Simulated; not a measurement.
Computed with an electronic-structure code on PBE0-D4/def2-TZVP structures; ΔE is electronic, products minus reactants. CCSD(T)/CBS is the MP2 limit (def2-TZVPP, def2-QZVPP) plus CCSD(T) − MP2 in def2-TZVPP, frozen cores. Functionals use def2-TZVPP. B3LYP here is the variant with VWN-RPA as its local correlation; programs differ in this. Each species was taken in one conformer, which may not be the lowest.

Consider the redistribution: `CO[SiH](N)F` + `C=C[Si](O)(O)O` → `C=C[SiH](F)OC` + `N[Si](O)(O)O`.

```json
{"level": "PBE-D4", "ΔE (kJ/mol)": "2.3", "difference from CCSD(T)/CBS": "1.4"}
{"level": "r2SCAN-D4", "ΔE (kJ/mol)": "2.0", "difference from CCSD(T)/CBS": "1.1"}
{"level": "PBE0-D4", "ΔE (kJ/mol)": "1.5", "difference from CCSD(T)/CBS": "0.6"}
{"level": "B3LYP-D4", "ΔE (kJ/mol)": "2.0", "difference from CCSD(T)/CBS": "1.1"}
{"level": "ωB97X-V", "ΔE (kJ/mol)": "1.6", "difference from CCSD(T)/CBS": "0.7"}
{"level": "ωB97M-V", "ΔE (kJ/mol)": "1.8", "difference from CCSD(T)/CBS": "0.9"}
{"level": "B2PLYP", "ΔE (kJ/mol)": "2.7", "difference from CCSD(T)/CBS": "1.8"}
{"level": "PBE", "ΔE (kJ/mol)": "3.3", "difference from CCSD(T)/CBS": "2.4"}
{"level": "r2SCAN", "ΔE (kJ/mol)": "2.2", "difference from CCSD(T)/CBS": "1.3"}
{"level": "PBE0", "ΔE (kJ/mol)": "2.5", "difference from CCSD(T)/CBS": "1.6"}
{"level": "B3LYP", "ΔE (kJ/mol)": "3.7", "difference from CCSD(T)/CBS": "2.8"}
{"level": "HF/def2-TZVPP", "ΔE (kJ/mol)": "2.7", "difference from CCSD(T)/CBS": "1.8"}
{"level": "MP2/def2-TZVPP", "ΔE (kJ/mol)": "0.9", "difference from CCSD(T)/CBS": "0.0"}
{"level": "SCS-MP2/def2-TZVPP", "ΔE (kJ/mol)": "1.1", "difference from CCSD(T)/CBS": "0.2"}
{"level": "CCSD/def2-TZVPP", "ΔE (kJ/mol)": "0.9", "difference from CCSD(T)/CBS": "0.0"}
{"level": "CCSD(T)/def2-TZVPP", "ΔE (kJ/mol)": "0.7", "difference from CCSD(T)/CBS": "-0.2"}
{"level": "HF/def2-QZVPP", "ΔE (kJ/mol)": "2.9", "difference from CCSD(T)/CBS": "2.0"}
{"level": "MP2/def2-QZVPP", "ΔE (kJ/mol)": "1.1", "difference from CCSD(T)/CBS": "0.2"}
{"level": "SCS-MP2/def2-QZVPP", "ΔE (kJ/mol)": "1.2", "difference from CCSD(T)/CBS": "0.3"}
{"level": "HF/CBS(def2)", "ΔE (kJ/mol)": "3.0", "difference from CCSD(T)/CBS": "2.1"}
{"level": "MP2/CBS(def2)", "ΔE (kJ/mol)": "1.0", "difference from CCSD(T)/CBS": "0.1"}
{"level": "CCSD/CBS(def2)", "ΔE (kJ/mol)": "1.1", "difference from CCSD(T)/CBS": "0.2"}
{"level": "CCSD(T)/CBS", "ΔE (kJ/mol)": "0.9", "difference from CCSD(T)/CBS": "0"}
```

Largest T1 diagnostic among the species: 0.012.

CCSD(T)/CBS has its own doubt, a few kJ/mol and more with outer-core shells, so smaller differences from it don't rank the levels.

Wall times of runs on species here (10 to 13 atoms): PBE-D4/def2-TZVPP single point (4 runs), 0.85 to 7 s each on 2 to 4 threads, plus one NVIDIA H100 GPU for one of the runs; B97M-V/def2-TZVPP single point (3 runs), 2.1 to 11 s each on 4 threads; r2SCAN-D4/def2-TZVPP single point (4 runs), 1.3 to 7 s each on 2 to 4 threads, plus one NVIDIA H100 GPU for one of the runs; wB97M-V/def2-TZVPP single point (4 runs), 3.1 to 14 s each on 2 to 4 threads, plus one NVIDIA H100 GPU for one of the runs; PBE0-D4/def2-TZVP relaxation (4 runs), 17 to 64 s each on 2 to 4 threads, plus one NVIDIA H100 GPU for one of the runs; PBE0-D4/def2-TZVP vibrational analysis (3 runs), 44 s to 3.7 min each on 4 threads. They ran on various AMD EPYC and Arm Neoverse processors (where recorded). Some hosts and some GPUs were shared, so the times are rough. The program was a development build.
